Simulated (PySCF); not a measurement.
BeF (SMILES [Be][F]), doublet, geometry from GFN2-xTB (such geometries of metal compounds can be far from the true shape) (the spin is typed, not shown lowest), with bond 2-1 at 1.5 times its length.

Here is a job for PySCF.
```python
from pyscf import gto, scf, dft

mol = gto.M(
    atom='''
Be   -0.000000   -0.000000   -0.967264
F     0.000000    0.000000    1.128475
''',
    basis='6-31g**',
    charge=0,
    spin=1,
    verbose=4,
)

mf = dft.UKS(mol)
mf.xc = 'pbe0'
mf.kernel()
mo_i, mo_e, stable_i, stable_e = mf.stability(internal=True, external=False, return_status=True, nroots=6, tol=1e-6)
print('internally stable:', stable_i, ' externally stable:', stable_e)
if not stable_i:
    umf = mf.copy()
    umf.scf_summary = {}
    umf.kernel(umf.make_rdm1(mo_i, mf.mo_occ))
```

Task: Predict the HOMO energy from PBE0/6-31G** (PySCF).

Result: -7.42 eV

Task: Predict the Mulliken (on the basis functions themselves) charges in atom order from PBE0/6-31G**.

Result: Be1 0.47, F2 -0.47

These values belong to the state on which the SCF converged, which isn't shown to be the lowest.
